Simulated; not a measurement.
The gradient vanishes at this geometry of [trisilylamine]+ (point group C3h).

```xyz
13

Si     0.2897     1.7187     0.4920
N      0.0000    -0.0001     0.0001
Si    -1.6645    -0.5400    -0.4667
Si     1.3748    -1.1788    -0.0252
H     -1.0098     2.4115     0.4097
H      0.8383     1.5996     1.8634
H      1.3024     2.1920    -0.4809
H     -2.0100     0.3446    -1.6044
H     -1.5691    -1.9713    -0.8100
H     -2.4747    -0.2489     0.7395
H      0.9391    -2.2406     0.9123
H      1.4052    -1.6462    -1.4311
H      2.5786    -0.4407     0.4011
```
Charge +1, spin multiplicity 2.

Problem. A frequency calculation with PBE0/def2-TZVP, unrestricted follows. What does it show?

Solution. Minimum. Vibrational wavenumbers (cm⁻¹): 69, 70, 138, 152, 152, 214, 394, 549, 549, 609, 609, 613, 701, 830, 830, 870, 896, 896, 913, 913, 914, 914, 923, 942, 2234, 2234, 2237, 2249, 2249, 2250, 2298, 2301, 2301. No other multiplicity that converged ends lower. At this point <S²> = 0.76.
